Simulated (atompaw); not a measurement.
## Scattering properties, PAW (atompaw) potential for Sr (Z = 38)

atompaw 4.2.0.5 input, output lines left out:

```
Sr 38
GGA-PBESOL scalarrelativistic loggrid 1500 logderivrange -5 5 251
5 5 4 0 0 0
5 1 0
4 2 0
0 0 0
c
c
c
v
v
c
c
v
v
c
v
2
2.95 2.80 2.80 2.95
n
n
y
0.25
n
custom polynom vanderbiltortho sinc
bessel
1.50
1.95
1.75
2.95
2.95
2.95
```

The phase is arctan(r·u′/u) with u = r·R(r), unwrapped; energies in Ry, scanned from -5 to 5 Ry. A pole is an energy at which the radial function vanishes at the test radius. The pseudo phase is shifted by a multiple of π to meet the all-electron one at the reference energy, and phase errors are pseudo minus all-electron; the curves can meet again beyond the range given. Levels narrower than the energy grid can be missing from the lists of poles.

Question: For each channel, where are the poles, and over which energies does the pseudopotential scatter like the atom?

Answer:

```
channel  radius (bohr)  reference energy (Ry)  poles, all-electron  poles, pseudo  unbroken range about the reference energy with phases within 0.05 rad  phase error 1 Ry above the reference energy (rad)
      s           2.97                  -0.26          -2.95, 2.40    -2.95, 2.30                                                              below 3.7                                             -0.004
      p           2.97                  -0.09          -1.53, 3.44    -1.53, 3.36                                                        the whole range                                             -0.007
      d           2.97                  -0.09                 0.62           0.62                                                              below 2.2                                             +0.000
```

Phases in the d channel:

```tsv
E (Ry)	all-electron	pseudo
-5.00	1.419	1.419
-4.76	1.415	1.415
-4.52	1.411	1.411
-4.28	1.406	1.406
-4.04	1.401	1.401
-3.80	1.395	1.396
-3.56	1.389	1.390
-3.32	1.382	1.383
-3.08	1.375	1.375
-2.84	1.366	1.366
-2.60	1.356	1.356
-2.36	1.344	1.344
-2.12	1.330	1.330
-1.88	1.312	1.313
-1.64	1.291	1.291
-1.40	1.262	1.262
-1.16	1.222	1.223
-0.92	1.162	1.163
-0.68	1.058	1.058
-0.44	0.831	0.831
-0.20	0.146	0.146
0.04	-0.947	-0.947
0.28	-1.362	-1.362
0.52	-1.526	-1.526
0.76	-1.619	-1.619
1.00	-1.688	-1.687
1.24	-1.749	-1.748
1.48	-1.814	-1.811
1.72	-1.895	-1.889
1.96	-2.012	-1.997
2.20	-2.212	-2.171
2.44	-2.611	-2.495
2.68	-3.326	-3.095
2.92	-3.934	-3.744
3.16	-4.235	-4.116
3.40	-4.389	-4.307
3.64	-4.481	-4.418
3.88	-4.543	-4.489
4.12	-4.587	-4.540
4.36	-4.621	-4.577
4.60	-4.648	-4.606
4.84	-4.671	-4.630
```

The atompaw run behind this took 5.2 s of wall time on one thread (processor not recorded).
